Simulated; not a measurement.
Here is a job for the program.
Input:
```yaml
crystal:
  periodic: [false, false, false]
  atoms:
    - {symbol: Cl, position_ang: [-0.00000000, -0.00000000, -0.07394818]}
    - {symbol: H, position_ang: [0.00000000, 0.00000000, 1.25711911]}
basis:
  gaussian:
    orbitals: aug-cc-pVDZ
hamiltonian:
  xc: pbe
total_charge: 1
magnetization: {spin_polarized: true, initial_magnetization: 1}
```

### Question
Predict the number of basis functions from the program with PBE/aug-cc-pVDZ.

### Answer
36

### Question
What is the computed <S^2> (PBE/aug-cc-pVDZ)?

### Answer
0.752

### Question
What is the computed total energy (PBE/aug-cc-pVDZ)?

### Answer
-460.1515 Eh
